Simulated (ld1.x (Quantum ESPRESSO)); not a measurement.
**Pseudopotential generation for mendelevium (Md): PAW, LDA (PZ), scalar-relativistic.**

ld1.x (Quantum ESPRESSO) 7.5 input, shortened:

```
&input
   title='Md', zed=101., rel=1, dft='PZ', iswitch=3,
   config='[Rn] 5f13 6d1 7s1 7p0'
 /
 &inputp
   pseudotype=3, lpaw=.true., tm=.true., lloc=-1, rcloc=1.05,
   nlcc=.true., rcore=0.80,
   which_augfun='BESSEL', rmatch_augfun=1.05
 /
8
6S  1  0   2.00   0.00  2.00  2.45  0.0
7S  2  0   1.00   0.00  2.00  2.45  0.0
6P  2  1   6.00   0.00  2.20  3.05  0.0
7P  3  1   0.00   0.00  2.20  3.05  0.0
5D  3  2  10.00   0.00  0.95  1.30  0.0
6D  4  2   1.00   0.00  0.95  1.30  0.0
5F  4  3  13.00   0.00  1.35  1.40  0.0
5F  4  3   0.00   0.15  1.35  1.40  0.0
 &test
   configts(1)='5d10 5f13 6s2 6p6 6d1 7s1 7p0'
 /
```

What the tests gave:

| Property | Result |
| --- | --- |
| Configuration tests | test run stopped at test 4 of 9 (negative rho), 3 before it not solved; not counted: 5d10 5f13 6s2 6p6 6d0 7s2 7p0 (pseudo-atom not self-consistent, printed error +314 meV); 5d10 5f13 6s2 6p6 6d0 7s1 7p0 (pseudo-atom not self-consistent, printed error +11.0 eV); 5d10 5f13 6s2 6p6 6d0 7s0 7p0 (pseudo-atom not self-consistent, printed error -3069 eV) |
| Lowest eigenvalue of the overlap operator | -1.26 (p channel); it is negative, so in a basis up to 400 Ry S is not positive definite and the file is unfit for use |

The ghost test of this file was not conclusive. Its overlap operator is not positive definite in a basis up to 400 Ry (lowest eigenvalue s -0.14, p -1.26), so the file is unfit for use: the generalised eigenproblem breaks down once the basis is large enough, and its test numbers describe a broken file.

Generation and tests took about 8.8 s on one core of a shared server CPU.
